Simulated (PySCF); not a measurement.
Ga2(mu-H)2(Cl)4 (Cl4Ga2H2), SMILES [Cl][GaH][Cl].[Cl][GaH][Cl] (of the two monomers; the molecule is their bridged dimer), neutral, multiplicity 1.

Coordinates come from a r2SCAN-D4/def2-SVP optimisation. The isomer is the one that the SMILES or the coordinates give; other isomers of the formula were not compared.

Method: M06-2X/def2-TZVP (PySCF).

The molecule is in vacuum.

```
Property                                                                                                         Result
---------------------------------------------------------------------------------------------  ------------------------
total energy                                                                                        -5691.92938 hartree
point group                                                                                                         D2h
highest occupied level                                                                                        -10.60 eV
lowest empty level                                                                                             -1.55 eV
orbital gap                                                                                                     9.05 eV
dipole moment                                                                                                    0.00 D
quadrupole, principal values (traceless, Buckingham form, about the centre of nuclear charge)   -5.63, -5.42, 11.04 D·Å
mean static polarisability                                                                       100.1 bohr³ (14.84 Å³)
polarisability, principal values                                                               70.2, 114.7, 115.6 bohr³
```
